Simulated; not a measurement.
Reactions of GaH$_{5}$InNO, SMILES `[OH][GaH][NH][InH2]`.

Calculated with an electronic-structure code (gas phase, PBE0-D4/def2-TZVP geometries, no zero-point term in ΔE). CCSD(T)/CBS is the MP2 limit (def2-TZVPP, def2-QZVPP) plus CCSD(T) − MP2 in def2-TZVPP, frozen cores. This one scheme is used for every species. DFT in def2-TZVPP. def2 core potentials past Kr. For Br, Ga, In, Se outer-core shells are correlated without core-valence functions, which leaves a few kJ/mol of doubt a bond. Scalar relativity is left out up to krypton. One conformer a species, not always the lowest. Close contacts that the SMILES don't draw, and that count in the energies: In···N 2.39 Å in `N[SiH2][NH][InH2]`.

```
                                                                   reaction  ωB97M-V (eV)  PBE0-D4 (eV)
   `[OH][GaH][NH][InH2]` + `N=C(O)O` → `N=C(O)[O][InH2]` + `[NH2][GaH][OH]`         -0.26         -0.23
            `[OH][GaH][NH][InH2]` + H₂Se → `[OH][GaH][SeH]` + `[NH2][InH2]`         -0.57         -0.62
            `[OH][GaH][NH][InH2]` + CH₃SH → `C[S][InH2]` + `[NH2][GaH][OH]`         -0.63         -0.68
`[OH][GaH][NH][InH2]` + `CO[SiH2]N` → `C[O][GaH][OH]` + `N[SiH2][NH][InH2]`          0.09          0.09
                  `[OH][GaH][NH][InH2]` + H₂ → `[OH][GaH2]` + `[NH2][InH2]`          0.31          0.32
              `[OH][GaH][NH][InH2]` + HBr → `[Br][InH2]` + `[NH2][GaH][OH]`         -1.23         -1.25
              `[OH][GaH][NH][InH2]` + H₂O → `[OH][GaH][OH]` + `[NH2][InH2]`         -0.13         -0.09
```

Problem. Give the CCSD(T)/CBS values in the same order. (Best estimate.)

Solution. The program gave: -0.25, -0.49, -0.58, 0.09, 0.47, -1.14, -0.01 eV.

Largest T1 diagnostic: 0.016, for `[NH2][InH2]`.

Wall times of runs on species here (2 to 11 atoms): PBE0-D4/def2-TZVPP single point (18 runs), 0.05 to 6 s each on 2 to 4 threads; PBE0-D4/def2-TZVP vibrational analysis (17 runs), 0.15 s to 4.5 min each on 2 to 4 threads, plus one NVIDIA H100 GPU for 2 of the runs. They ran on various AMD EPYC, Arm Neoverse and Intel Xeon processors (where recorded). Some hosts and some GPUs were shared, and the program was a development build.
